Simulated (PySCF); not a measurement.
The vertical singlet excitations below were computed for one of the candidates. Computed with TDDFT CAM-B3LYP/def2-SVPD, vertical, gas phase, core orbitals frozen in the response in PySCF. Geometries: GFN2-xTB, one conformer each.

```json
{"state": "S1", "E (eV)": "3.44", "λ (nm)": "360.7", "f": "0.011"}
{"state": "S2", "E (eV)": "4.20", "λ (nm)": "295.0", "f": "0.519"}
{"state": "S3", "E (eV)": "5.45", "λ (nm)": "227.6", "f": "0.0006"}
{"state": "S4", "E (eV)": "5.96", "λ (nm)": "208.1", "f": "0.0061"}
{"state": "S5", "E (eV)": "6.24", "λ (nm)": "198.7", "f": "0.0010"}
{"state": "S6", "E (eV)": "6.26", "λ (nm)": "198.0", "f": "0.0000"}
{"state": "S7", "E (eV)": "6.37", "λ (nm)": "194.6", "f": "0.0069"}
{"state": "S8", "E (eV)": "6.44", "λ (nm)": "192.6", "f": "0.043"}
```

Question: Which structure fits? All have the formula C7H8S.
A. `c1csc(c1)C1CC1`
B. `CC#CC(S)C#CC`
C. `CSC=C1C=CC=C1`

Answer: C. Its S1, at 3.44 eV, is the lowest among the candidates; the nearest of the others has S1 at 5.06 eV. S1 is HOMO→LUMO (62%), HOMO-1→LUMO (38%). Löwdin shares by element: HOMO carbon 49% or more, sulfur 20% (atoms not listed hold the other 31%); LUMO carbon 50% or more, sulfur 11% (atoms not listed hold the other 40%). At the same level the other candidates give, for their lowest levels:
- `c1csc(C2CC2)c1`: 5.37 eV (f 0.170); 5.91 eV (f 0.002); 5.92 eV (f 0.074); 6.32 eV (f 0.000); 6.38 eV (f 0.002); T1 3.57 eV; HOMO -7.52, LUMO 0.74 eV
- `CC#CC(S)C#CC`: 5.06 eV (f 0.004); 5.93 eV (f 0.035); 6.01 eV (f 0.008); 6.14 eV (f 0.048); 6.46 eV (f 0.028); T1 4.46 eV; HOMO -8.18, LUMO 0.69 eV

The values belong to the conformer `[CH3:1][S:2][CH:3]=[C:4]1[CH:5]=[CH:6][CH:7]=[CH:8]1`: C1–S2–C3–C4 180°.
Triplets come from the Tamm–Dancoff approximation.

Timing: 3 timed runs behind this (TDDFT CAM-B3LYP/def2-SVPD; inputs of 16 atoms) needed 52 to 97 s of wall time each, on one thread of Arm Neoverse V1 (where recorded). Some hosts were shared, so the times are rough.
